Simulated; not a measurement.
Species: Mt I. Configuration: [Rn] 5f14 6d7 7s2 (a chosen configuration; the ground configuration is not known). All-electron calculation, Dirac Kohn-Sham, exchange-only B88, spin-unpolarised, spherical densities, finite nucleus; open shells fill j = l - 1/2 first; Fermi nuclear charge, rms radius 6.02 fm (estimated from 0.836 A^(1/3) + 0.57 fm). Program: a radial shooting solver on a logarithmic mesh with Libxc functionals.

Normalised radial functions P(r) = r R(r) (large component), r in bohr:

```
   r/bohr * 7p1/2 (the largest magnitude, 0.544, reaches the edge; | marks zero)
 0.002794                             |*
 0.003848                             |*
 0.005342                             | *
 0.007415                             | *
  0.01029                             |  *
  0.01429                             |  *
  0.01968                             |  *
  0.02732                             | *
  0.03792                             *
  0.05264                          *  |
  0.07308                         *   |
   0.1014                           * |
   0.1397                             |  *
   0.1939                             |    *
   0.2692                            *|
   0.3737                      *      |
   0.5188                          *  |
   0.7202                             |        *
   0.9918                             |         *
    1.377                          *  |
    1.911          *                  |
    2.653  *                          |
    3.683    *                        |
    5.113           *                 |
    7.041                   *         |
    9.775                         *   |
    13.57                            *|
```

7p1/2 (empty): eigenvalue -1.810 eV, 5 radial nodes at r = 0.0378, 0.115, 0.263, 0.558, 1.30 bohr, <r> = 3.89 bohr, 90 % of the charge inside 6.13 bohr.

Time and hardware: the run behind this took 0.21 s (wall time) on one thread (processor not recorded).
